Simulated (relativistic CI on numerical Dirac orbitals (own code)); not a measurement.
# Level scheme of Th2+

Calculated at this level of theory: Dirac-Coulomb-Breit CI, KLI orbitals optimised for each configuration, model QED (radiative potential, 1s self-energy scaled to tabulated hydrogen-like ionisation energies), valence Slater integrals scaled by 0.8 (own radial code, finite nucleus).

Configurations in the expansion (outside the closed core [Rn]): 5f².

The lowest level is 5f² ³H4, with 92 % of that term; Hund's rules for 5f² give ³H with J = 4, in agreement.

```
No.  Configuration  Term  J  E (cm⁻¹)    %  Landé g  jj configuration (%)
  1            5f²    ³H  4       0.0   92    0.816          5f5/2^2 (94)
  2            5f²    ³H  5    2635.7  100    1.033     5f5/2 5f7/2 (100)
  3            5f²    ³F  2    3383.5   94    0.686          5f5/2^2 (77)
  4            5f²    ¹G  4    5061.6   52    1.092      5f5/2 5f7/2 (94)
  5            5f²    ³F  3    5180.9  100    1.083     5f5/2 5f7/2 (100)
  6            5f²    ³H  6    5187.4   99    1.164          5f7/2^2 (76)
  7            5f²    ³F  4    8356.2   58    1.141         5f7/2^2 (100)
  8            5f²    ¹D  2   11745.2   76    1.076      5f5/2 5f7/2 (58)
  9            5f²    ³P  0   13663.1   97                   5f5/2^2 (73)
 10            5f²    ¹I  6   14046.8   99    1.002      5f5/2 5f7/2 (76)
 11            5f²    ³P  1   14488.5  100    1.501     5f5/2 5f7/2 (100)
 12            5f²    ³P  2   16166.5   81    1.404          5f7/2^2 (77)
 13            5f²    ¹S  0   30104.4   97                   5f7/2^2 (73)
```

Energies count from the lowest computed level. Filled j subshells are mostly left out of the jj labels.

The mean weight of the leading LS term, summed over parents, in these 13 levels is 88 %, and that of the leading jj configuration (from the same eigenvectors) 84 %.

One configuration and one scale for all Slater integrals: terms of lower spin can come out thousands of cm⁻¹ low, and their order can be wrong.

Landé's interval rule says that E(J) − E(J−1) = AJ with one A. For the ground term the intervals give A = 527.1, 425.3 cm⁻¹ for J = 5, 6; the multiplet is regular.

LS names give the leading component of a level, which can be under half, so a name can repeat, a term be missing and a line seem to break the LS rules.

Cost: the calculation behind this took 0.17 s (wall time) on one thread (processor not recorded).
